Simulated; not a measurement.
**A barrier at the coupled-cluster level**

Start structure (C2H10BN, closed shell), relaxed at PBE0-D4/def2-TZVP:

B1  (-0.758, 0.056, 1.453)
N2  (-0.456, 0.136, 0.103)
C3  (-0.656, -0.954, -0.824)
C4  (0.091, 1.319, -0.522)
H5  (-0.559, 1.010, 2.149)
H6  (-1.208, -0.966, 1.886)
H7  (2.141, -0.789, 0.647)
H8  (2.819, -0.978, 0.396)
H9  (-1.071, -1.814, -0.301)
H10  (-1.343, -0.662, -1.627)
H11  (0.293, -1.247, -1.290)
H12  (1.064, 1.103, -0.977)
H13  (0.216, 2.105, 0.220)
H14  (-0.573, 1.683, -1.315)
(Å)

The step: C₂H₈BN ([BH2][N]([CH3])[CH3]) + H₂ → C₂H₇N (CNC) + BH₃ (still joined by a long B–N bond); bonds formed: B1–H8, N2–H7; bonds broken: H7–H8; bonds weakened to dative contacts: B1–N2. Basis: def2-TZVPP and def2-QZVPP; cores frozen in the correlated methods. Extrapolation: Hartree–Fock as exp(−7.88 √X), correlation as X^−2.97. Energies below are by CCSD(T) at an estimated basis limit (MP2 extrapolated from triple and quadruple zeta, plus CCSD(T) − MP2 in triple zeta).

**Question.** What are the electronic barrier and the energy of the step, from the start structure to the end structure? (An estimate is asked for; the value comes from the calculation.)

**Answer.** Computed: Barrier 1.789 eV; step energy -0.140 eV (downhill); reverse barrier, their difference, 1.930 eV. Barrier and step energy count from the start structure, the reverse barrier from the end structure.

The saddle point: One imaginary mode of 1248i cm⁻¹.
```json
{"pair": "B1–H8", "start (Å)": "3.87", "saddle (Å)": "1.38", "end (Å)": "1.21"}
{"pair": "N2–H7", "start (Å)": "2.81", "saddle (Å)": "1.43", "end (Å)": "1.02"}
{"pair": "B1–N2", "start (Å)": "1.39", "saddle (Å)": "1.56", "end (Å)": "1.62"}
{"pair": "H7–H8", "start (Å)": "0.75", "saddle (Å)": "0.96", "end (Å)": "2.48"}
```

Zero-point energy (harmonic, PBE0-D4): ZPE is 3.171 eV at the start and 3.256 eV at the saddle, so the barrier goes from 1.789 to 1.875 eV.

The T1 diagnostic stays at or below 0.013.

Labels in which every atom is bracketed show which atoms are joined, not bond orders.

For scale, one of the runs: CCSD(T)/def2-TZVPP, 264 basis functions, launched by `dft run in.yaml --threads 4 --pin off --events-out ev --progress --plain --max-ram 9574MiB`. The run took 2.4 min on 4 CPU threads of an Arm Neoverse V1 (shared host), with 6.8 GiB of host memory at its peak.
